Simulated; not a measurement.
The numbers below are computed, except where a source is named.
Nb2+, 39 electrons, occupied as [Ar] 3d10 4s1.5 4p6 4d3 4f0.5 (fractional occupations, a model configuration).

Level of theory: scalar-relativistic Kohn-Sham, PBE, spin-polarised, spherical densities, finite nucleus; open shells are filled with parallel spins first (spin-orbit coupling, left out, can overturn this in heavy ions); Fermi nuclear charge, rms radius 4.324 fm (a radial shooting solver on a logarithmic mesh with Libxc functionals).

Energy parts (eV):
total: -103880.805
kinetic: 106957.326
electron-nucleus: -249391.577
Hartree: 41765.782
exchange-correlation: -3212.335

Orbitals (lengths in bohr, moments of r in powers of bohr; r(max) is where P^2 peaks):
| orbital | occ. | eigenvalue (eV) | r(max) | <r^4> | <1/r> | <r> |
|---|---|---|---|---|---|---|
| 1s up | 1 | -18832.08 | 0.02349 | 7.987e-06 | 42.40 | 0.03609 |
| 1s down | 1 | -18831.99 | 0.02349 | 7.987e-06 | 42.40 | 0.03609 |
| 2s up | 1 | -2654.714 | 0.1332 | 0.001493 | 9.526 | 0.1580 |
| 2s down | 1 | -2654.301 | 0.1332 | 0.001493 | 9.527 | 0.1580 |
| 2p up | 3 | -2372.982 | 0.1064 | 0.001071 | 9.272 | 0.1377 |
| 2p down | 3 | -2372.656 | 0.1064 | 0.001071 | 9.273 | 0.1377 |
| 3s up | 1 | -462.6636 | 0.3955 | 0.07867 | 3.253 | 0.4431 |
| 3s down | 1 | -462.3623 | 0.3956 | 0.07853 | 3.253 | 0.4431 |
| 3p up | 3 | -370.5712 | 0.3893 | 0.08770 | 3.092 | 0.4457 |
| 3p down | 3 | -370.2406 | 0.3894 | 0.08743 | 3.091 | 0.4456 |
| 3d up | 5 | -220.0706 | 0.3344 | 0.1001 | 2.855 | 0.4329 |
| 3d down | 5 | -219.6159 | 0.3346 | 0.09924 | 2.856 | 0.4325 |
| 4s up | 1 | -81.7939 | 1.030 | 3.359 | 1.181 | 1.149 |
| 4s down | 0.5 | -79.1589 | 1.025 | 3.312 | 1.189 | 1.144 |
| 4p up | 3 | -57.5716 | 1.118 | 5.422 | 1.047 | 1.277 |
| 4p down | 3 | -54.7619 | 1.112 | 5.404 | 1.054 | 1.272 |
| 4d up | 3 | -23.8263 | 1.406 | 22.87 | 0.7541 | 1.743 |
| 4d down | 0 | -20.9974 | 1.401 | 24.40 | 0.7476 | 1.766 |
| 4f up | 0.5 | -5.8037 | 5.105 | 2137 | 0.2107 | 5.646 |

The highest occupied level is 4f up at -5.804 eV. The configuration is held as typed, so some empty levels lie below it. The density falls to 0.001 e/bohr^3 at r = 3.71 bohr. Spin moment in Bohr magnetons: 4.

Run on one thread of a shared host, so times are rough (Arm Neoverse V2): 0.21 s of CPU time, 0.21 s wall, 18 iterations on 2198 mesh points.
